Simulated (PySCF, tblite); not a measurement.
Isomers of C6H10F2SSi. Method: GFN2-xTB as coded in tblite; computed harmonic values from a numerical Hessian at the method's own geometry, unscaled. This tight-binding method is rough: wavenumbers can miss measured ones by several per cent, in bad cases by 10 to 20. Modes of hydrogen on silicon can be 10 to 20 % off. One conformer each.

Electronic energies: PBE0/pcSseg-1 single points on the GFN2-xTB geometries (PySCF, gas phase).

```csv
SMILES,"electronic energy, lowest = 0 (kcal/mol)"
CC#C[C@@H](F)[C@@H](F)[SiH2]SC,68.2
C#C[C@H](CSCC)[SiH](F)F,0.0
F[C@@H]1C[SiH2][C@@H]2S[C@H]1C[C@H]2F,26.5
FC[C@]1([SiH2]F)CCC(=S)C1,7.6
CC#C[C@@H](F)[C@H](F)[SiH2]SC,71.1
FC(F)[C@H]1CCC(=S)C[SiH2]1,29.4
```

Task: How do GFN2-xTB zero-point energies change the relative energies?

Result: 
```
                               SMILES  ZPE (kcal/mol)  of it from modes above 1550 cm⁻¹  electronic (kcal/mol)  with ZPE, lowest = 0 (kcal/mol)  lowest mode (cm⁻¹)  rings
              C#C[C@H](CSCC)[SiH](F)F            90.2                              45.9                    0.0                              0.0                  21      0
            FC[C@]1([SiH2]F)CCC(=S)C1            91.5                              40.8                    7.6                              8.9                  43      1
F[C@@H]1C[SiH2][C@@H]2S[C@H]1C[C@H]2F            92.3                              40.5                   26.5                             28.6                  71      2
           FC(F)[C@H]1CCC(=S)C[SiH2]1            91.6                              40.5                   29.4                             30.8                  46      1
       CC#C[C@@H](F)[C@@H](F)[SiH2]SC            87.8                              44.5                   68.2                             65.8                 17i      0
        CC#C[C@@H](F)[C@H](F)[SiH2]SC            87.9                              44.4                   71.1                             68.8                  20      0
```

The zero-point energies span 4.5 kcal/mol, from `CC#C[C@@H](F)[C@@H](F)[SiH2]SC` to `F[C@@H]1C[SiH2][C@@H]2S[C@H]1C[C@H]2F`. Slightly imaginary modes are left out of the zero-point energy: `CC#C[C@@H](F)[C@@H](F)[SiH2]SC` 17.0i cm⁻¹. The order is unchanged.

Task: And how do the electronic energies of GFN2-xTB itself compare?

Result: `C#C[C@H](CSCC)[SiH](F)F` 9.1; `FC[C@]1([SiH2]F)CCC(=S)C1` 0.0; `F[C@@H]1C[SiH2][C@@H]2S[C@H]1C[C@H]2F` 33.7; `FC(F)[C@H]1CCC(=S)C[SiH2]1` 41.7; `CC#C[C@@H](F)[C@@H](F)[SiH2]SC` 68.8; `CC#C[C@@H](F)[C@H](F)[SiH2]SC` 69.4 kcal/mol, lowest = 0. Against the energies above, taken from the same isomer `C#C[C@H](CSCC)[SiH](F)F`, the largest difference is 16.7 kcal/mol.

Task: What do entropy and thermal enthalpy add at 298.15 K and 1 bar (rigid rotor, harmonic oscillator, one conformer each)?

Result: 
| SMILES | point group | symmetry number | S (cal/(mol K)) | H − H(0) (kcal/mol) | ZPE + H − H(0) − TS (kcal/mol) |
| --- | --- | --- | --- | --- | --- |
| FC[C@]1([SiH2]F)CCC(=S)C1 | C1 | 1 | 107.7 | 7.81 | 67.2 |
| F[C@@H]1C[SiH2][C@@H]2S[C@H]1C[C@H]2F | C1 | 1 | 97.6 | 6.86 | 70.1 |
| FC(F)[C@H]1CCC(=S)C[SiH2]1 | C1 | 1 | 104.9 | 7.51 | 67.8 |

Not tabulated: `C#C[C@H](CSCC)[SiH](F)F` (lowest mode only 21 cm⁻¹); `CC#C[C@@H](F)[C@@H](F)[SiH2]SC` (lowest mode only 17i cm⁻¹); `CC#C[C@@H](F)[C@H](F)[SiH2]SC` (lowest mode only 20 cm⁻¹).

Wall-clock times with 20 atoms in the input: PBE0/pcSseg-1 NMR shielding in PySCF (6 runs), 80 s to 2.3 min each. They ran on one thread of Arm Neoverse N1 or Intel Xeon. The hosts were shared with other jobs.
